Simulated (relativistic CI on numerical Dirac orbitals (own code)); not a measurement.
Slater and spin-orbit integrals, Ts XLI

These numbers are calculated, not measured: Dirac-Coulomb-Breit CI, KLI orbitals optimised for each configuration, a model potential for QED, unscaled Slater integrals (own radial code, finite nucleus).

Slater integrals F^k, G^k are unscaled and averaged over j, outside the closed core [Kr] 4d10 4f14; ζ comes from projecting the Hamiltonian with its Breit term on Σ l·s of the shell.

- 5s²5p⁶5d⁹: ζ(5d) = 158290 cm⁻¹; <r>(5d) = 0.4936, <r^2>(5d) = 0.2745 (bohr units).
- 5s²5p⁶5d⁸5f: F^2(5d,5d) = 208900, F^4(5d,5d) = 144780, ζ(5d) = 158540, F^2(5d,5f) = 201520, F^4(5d,5f) = 138260, G^1(5d,5f) = 247070, G^3(5d,5f) = 160200, G^5(5d,5f) = 117820, ζ(5f) = 30141 cm⁻¹; <r>(5d) = 0.4935, <r^2>(5d) = 0.2744, <r>(5f) = 0.5153, <r^2>(5f) = 0.3013 (bohr units).
- 5s²5p⁵5d¹⁰: ζ(5p) = 1.756e+06 cm⁻¹; <r>(5p) = 0.4507, <r^2>(5p) = 0.2288 (bohr units).

(1) Give the Racah parameters of the d shell in 5s²5p⁶5d⁸5f.

Averages of the first 10 configurations, taken without configuration mixing, which lowers the lowest level and can move excited configurations by several eV; other configurations of the list can lie among them:

```json
{"Configuration": "5s²5p⁶5d⁹", "Parity": "even", "States": "10", "Average energy above the lowest level (eV)": "21.3"}
{"Configuration": "5s²5p⁶5d⁸5f", "Parity": "odd", "States": "630", "Average energy above the lowest level (eV)": "277.6"}
{"Configuration": "5s²5p⁵5d¹⁰", "Parity": "odd", "States": "6", "Average energy above the lowest level (eV)": "359.1"}
{"Configuration": "5s²5p⁶5d⁸6s", "Parity": "even", "States": "90", "Average energy above the lowest level (eV)": "323.2"}
{"Configuration": "5s²5p⁶5d⁸5g", "Parity": "even", "States": "810", "Average energy above the lowest level (eV)": "524.7"}
{"Configuration": "5s²5p⁵5d⁹5f", "Parity": "even", "States": "840", "Average energy above the lowest level (eV)": "613.4"}
{"Configuration": "5s5p⁶5d¹⁰", "Parity": "even", "States": "2", "Average energy above the lowest level (eV)": "705.7"}
{"Configuration": "5s²5p⁶5d⁷5f6s", "Parity": "odd", "States": "3360", "Average energy above the lowest level (eV)": "580.9"}
{"Configuration": "5s²5p⁶5d⁸6p", "Parity": "odd", "States": "270", "Average energy above the lowest level (eV)": "475.6"}
{"Configuration": "5s²5p⁵5d⁹5g", "Parity": "odd", "States": "1080", "Average energy above the lowest level (eV)": "860.7"}
```

Answers

(1) B = F²/49 − 5F⁴/441 = 2622 cm⁻¹ and C = 35F⁴/441 = 11490 cm⁻¹.

Cost: the run behind this needed 4.3 s of wall time on one thread of Arm Neoverse N1. The host was shared with other jobs, which can slow a run.
